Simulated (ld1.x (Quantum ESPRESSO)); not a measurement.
## Configuration tests for iron (TM)

iron, norm-conserving Troullier–Martins (Kleinman–Bylander form), made with ld1.x (Quantum ESPRESSO) 7.5 (PBE, scalar-relativistic). Core [Ar], reference 3d6 4s2 4p0. Waves: 4p (bound, empty): rc 3.10 bohr; 3d (bound): rc 1.00 bohr; 4s (bound): rc 2.35 bohr. Local part: the s channel. Core correction: Bessel-smoothed model core inside 0.65 bohr.

Energies are relative to the spin-unpolarised reference configuration 3d6 4s2 4p0; without spin polarisation the order of configurations can differ from experiment. Not all tests gave a result: 4 of 7 tests not solved or not reliable. Left out of the table: 3d6 4s1 4p0 (solver errors, printed error -8.9 meV); 3d6 4s0 4p0 (solver errors, printed error -55 meV); 3d7 4s1 4p0 (solver errors, printed error -269 meV); 3d4 4s0 4p0 (solver errors, printed error -2.5 eV). The frozen-core shift is the all-electron ΔE with the core orbitals held at their reference shape minus the fully relaxed ΔE.

```json
{"valence configuration": "3d5 4s0 4p0", "charge": "+3", "ΔE all-electron (eV)": "59.155", "error AE − PS (meV)": "-500", "frozen-core shift (meV)": "n/a"}
{"valence configuration": "3d6 4s1 4p1", "charge": "0", "ΔE all-electron (eV)": "4.105", "error AE − PS (meV)": "-2.3", "frozen-core shift (meV)": "+0.9"}
{"valence configuration": "3d6.5 4s1.5 4p0", "charge": "0", "ΔE all-electron (eV)": "-0.727", "error AE − PS (meV)": "-81", "frozen-core shift (meV)": "n/a"}
```

Timing: the run behind this took 3.2 s on one thread (processor not recorded).
